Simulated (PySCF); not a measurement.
**ECD: `F[C@H]1[SiH2]C[C@@H]1S[SiH3]`, C$_{3}$H$_{9}$FSSi$_{2}$**

Geometry (Å), atoms numbered from 1 in this order:
```xyz
16

F    -0.009   -0.025   -1.730
C    -0.594    0.389   -0.547
Si   -2.390   -0.186   -0.119
C    -1.364   -0.564    1.450
C    -0.054   -0.359    0.673
S     1.230    0.530    1.626
Si    2.841    0.481    0.215
H    -0.416    1.466   -0.482
H    -2.800   -1.353   -0.891
H    -3.397    0.867   -0.060
H    -1.438   -1.536    1.931
H    -1.464    0.194    2.226
H     0.375   -1.311    0.356
H     3.957    0.990    0.992
H     2.509    1.332   -0.920
H     3.007   -0.908   -0.196
```

Method used: TDDFT B3LYP/def2-SVPD circular dichroism and optical rotation, one conformer, gas phase (PySCF 2.14.0). Geometry: GFN2-xTB.

The molecule is flexible and this is one conformer; a measurement averages over conformers. States above about 6.6 eV (minus the energy of the highest occupied orbital) lie near or above the ionisation threshold and depend on the basis.

What are the CIP labels of the stereocentres?

C2 S, C5 S.

List the lowest 12 singlet excitations with oscillator and rotatory strengths.

Rotatory strengths R in 10⁻⁴⁰ esu² cm², velocity form and length form (origin at the centre of mass); f in length form.
| state | E (eV) | λ (nm) | f | R (velocity) | R (length) | main |
| --- | --- | --- | --- | --- | --- | --- |
| 1 | 5.28 | 235 | 0.002 | +4.0 | +3.9 | HOMO→LUMO+1 0.89 |
| 2 | 5.36 | 231 | 0.021 | -35.0 | -34.3 | HOMO→LUMO 0.88 |
| 3 | 5.66 | 219 | 0.025 | +25.7 | +25.5 | HOMO→LUMO+2 0.92 |
| 4 | 6.05 | 205 | 0.006 | +22.2 | +20.9 | HOMO→LUMO+3 0.95 |
| 5 | 6.24 | 199 | 0.005 | -16.9 | -18.2 | HOMO→LUMO+4 0.95 |
| 6 | 6.58 | 188 | 0.004 | +7.4 | +7.4 | HOMO−1→LUMO 0.55, HOMO→LUMO+5 0.31 |
| 7 | 6.67 | 186 | 0.032 | +27.0 | +28.2 | HOMO→LUMO+5 0.42, HOMO−1→LUMO 0.32 |
| 8 | 6.72 | 184 | 0.009 | +27.4 | +26.2 | HOMO→LUMO+6 0.46, HOMO→LUMO+5 0.17 |
| 9 | 6.75 | 184 | 0.003 | -7.2 | -7.6 | HOMO→LUMO+7 0.75 |
| 10 | 6.81 | 182 | 0.024 | +12.1 | +11.7 | HOMO−1→LUMO+1 0.53, HOMO→LUMO+6 0.25 |
| 11 | 6.89 | 180 | 0.012 | -7.9 | -8.1 | HOMO→LUMO+8 0.70 |
| 12 | 7.04 | 176 | 0.098 | -66.4 | -64.3 | HOMO−2→LUMO 0.54, HOMO−1→LUMO+2 0.09 |

Among the states computed, the strongest CD band (largest |R|) is state 12. The largest dissymmetry factor in size, g = 4R/(D+G), with D and G the electric and magnetic dipole strengths, is +0.037 for state 4 (velocity form, f = 0.005), among bands with |R| over 0.5. The mirror image has the same energies and oscillator strengths and all R with the opposite sign.

Cost: the PySCF run behind this (16 atoms in its input) took 1.9 min of wall time on one thread of Arm Neoverse V2, with a peak memory of 1 GiB. The host was shared with other jobs, which can slow a run.
